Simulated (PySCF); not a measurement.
Atom-mapped SMILES (the numbers label the heavy atoms): `[CH2:1]=[CH:2][C@@H:3]([F:4])/[CH:5]=[N:6]\[CH3:7]`. Hydrogens are named by the atom that carries them. Ha(C1) is cis to C3; Hb(C1) is trans to C3.

Geometry: GFN2-xTB; GIAO shifts from PySCF 2.14.0 with density-fitted response routines, gas phase, non-relativistic, averaged over equivalent atoms.

At PBE0/pcSseg-1 (159 basis functions, 25 s wall time on 1 thread of an Arm Neoverse N1, shared host):
```csv
atoms,δ (ppm)
C5,165.8
C2,138.5
C1,120.9
C3,91.9
C7,42.8
F4,-235.4
N6,372.6
H(C5),7.69
H(C3),6.12
H(C2),6.03
Ha(C1),5.88
Hb(C1),5.63
H(C7),3.66
```

References, each an isolated molecule treated in the same way: 13C (σ = 186.93 ppm) and 1H (σ = 31.72 ppm) vs TMS; 19F (σ = 170.95 ppm) vs CFCl3; 15N (σ = 267.73 ppm) vs NH3.

Question: Estimate the result of repeating the calculation with PBE0/6-311+G(2d,p).

Answer: 
| atoms | δ at PBE0/6-311+G(2d,p) | change |
| --- | --- | --- |
| C5 | 164.5 | -1.3 |
| C2 | 137.2 | -1.3 |
| C1 | 117.5 | -3.4 |
| C3 | 91.0 | -0.9 |
| C7 | 41.7 | -1.1 |
| F4 | -232.7 | +2.7 |
| N6 | 353.9 | -18.7 |
| H(C5) | 7.86 | +0.17 |
| H(C3) | 6.24 | +0.12 |
| H(C2) | 6.26 | +0.23 |
| Ha(C1) | 5.83 | -0.05 |
| Hb(C1) | 5.50 | -0.13 |
| H(C7) | 3.61 | -0.05 |

References, each an isolated molecule treated in the same way: 13C (188.91 ppm) and 1H (31.98 ppm) against TMS; CFCl3 for 19F (168.58 ppm); 15N (263.52 ppm) against NH3.

The largest change is at N6 (imine nitrogen). Cost: 237 basis functions, 53 s wall time on 1 thread of an Arm Neoverse N1, shared host. The order of the carbon signals is the same at both levels.

Unscaled 19F shifts against computed CFCl3 carry errors that often reach 10 to 50 ppm. Experimental scales use liquid or dissolved standards, which lie at an offset from isolated NH3 (liquid NH3: subtract about 20 ppm). Unscaled 15N shifts of sp2 nitrogen often come out too high even then, by a few to some tens of ppm.
